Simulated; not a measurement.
`OC(O)C[SiH3]` + `[O]1[AlH][SiH2]1` → `[SiH3][Al]1[O][SiH2]1` + `CC(O)O`  (formal exchange of groups at the Si–C bond)

Computed with an electronic-structure code on PBE0-D4/def2-TZVP structures; ΔE is electronic, products minus reactants. CBS: MP2 limit from def2 TZ/QZ plus the TZ coupled-cluster correction, frozen cores. Functionals use def2-TZVPP. B3LYP here is the variant with VWN-RPA as its local correlation; programs differ in this. One conformer a species, not always the lowest.

CCSD(T)/CBS gives -5.4 kcal/mol.

(1) Another level gave -7.6 kcal/mol. Which?
A. BLYP/def2-TZVPP
B. RPA@PBE/def2-TZVPP
C. B3LYP/def2-TZVPP
D. r2SCANh-D4/def2-TZVPP

Largest T1 diagnostic among the species: 0.016.

## Answers

(1) C. B3LYP -7.6, r2SCANh-D4 -6.4, BLYP -8.5, RPA@PBE/def2-TZVPP -5.4 kcal/mol.

Leaving LDA and LC-ωPBE aside and taking each functional with its dispersion term where it has one, the values, not all of them listed here, spread over 4.8 kcal/mol, from PBE-D4 to ωB97M-V. LDA lies +2.7 kcal/mol from PBE without D4. The D4 term adds +1.7 kcal/mol with B3LYP and +0.9 kcal/mol with PBE0; it sums over pairs of atoms, weighted by their polarisabilities, and B3LYP, whose exchange is more repulsive, gets the larger term. From BLYP to BHLYP (50 % exact exchange), in def2-TZVPP and without D4, ΔE moves by +2.3 kcal/mol.

CCSD(T)/CBS has its own doubt, a few kJ/mol and more with outer-core shells, so smaller differences from it don't rank the levels.

Wall times of runs on species here (6 to 13 atoms): LC-wPBE/def2-TZVPP single point (4 runs), 1.8 to 3.9 s each; r2SCANh-D4/def2-TZVPP single point (4 runs), 3.5 to 7.5 s each; wB97M-V/def2-TZVPP single point (4 runs), 7.5 to 17 s each; PBE0-D4/def2-TZVP vibrational analysis (4 runs), 44 s to 3.5 min each. They ran on 2 to 4 threads of Arm Neoverse V1 (where recorded). Some hosts were shared, so the times are rough. The program was a development build.
